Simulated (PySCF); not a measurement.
The multiplicity was assumed; other spin states weren't computed. The geometry has D3h symmetry (within 0.05 Å) and had no frequency check at the DFT level, so a distortion to lower symmetry isn't ruled out.

Delta-SCF ions had no search for a lower state. Excitations are Tamm–Dancoff values on a coarser integration grid. The basis has no diffuse functions, so Rydberg states are missing or too high.

Cartesian coordinates (Å):
```xyz
18

Al     1.6852    -0.0035     1.8061
N      0.9673     1.6628     1.9356
Al    -0.8355     1.4524     1.8147
N     -1.9197    -0.0028     1.9399
Al    -0.8362    -1.4582     1.8097
N      0.9664    -1.6699     1.9299
N      2.0349    -0.0005    -0.0050
Al     0.9581     1.6582     0.0005
N     -1.0168     1.7621     0.0055
Al    -1.9157     0.0005     0.0047
N     -1.0178    -1.7616    -0.0005
Al     0.9572    -1.6587    -0.0052
Al     1.6763     0.0027    -1.8144
N      0.9578     1.6694    -1.9346
Al    -0.8443     1.4586    -1.8056
N     -1.9291     0.0038    -1.9305
Al    -0.8451    -1.4520    -1.8106
N      0.9570    -1.6633    -1.9403
```
Charge 0, multiplicity 1.

### Question
Predict the dipole moment, HOMO–LUMO gap, total energy, S1–T1 gap (TDA) and vertical electron affinity (Delta-SCF) from ωB97X-D3(BJ)/def2-SVP // PBE0-D3(BJ)/def2-SVP run with PySCF.

### Answer

| Quantity | Result |
|---|---|
| dipole moment | 0.00 D |
| HOMO–LUMO gap | 8.07 eV |
| total energy | -2674.6447 Ha |
| S1–T1 gap (TDA) | 0.26 eV |
| vertical electron affinity (Delta-SCF) | 0.60 eV |
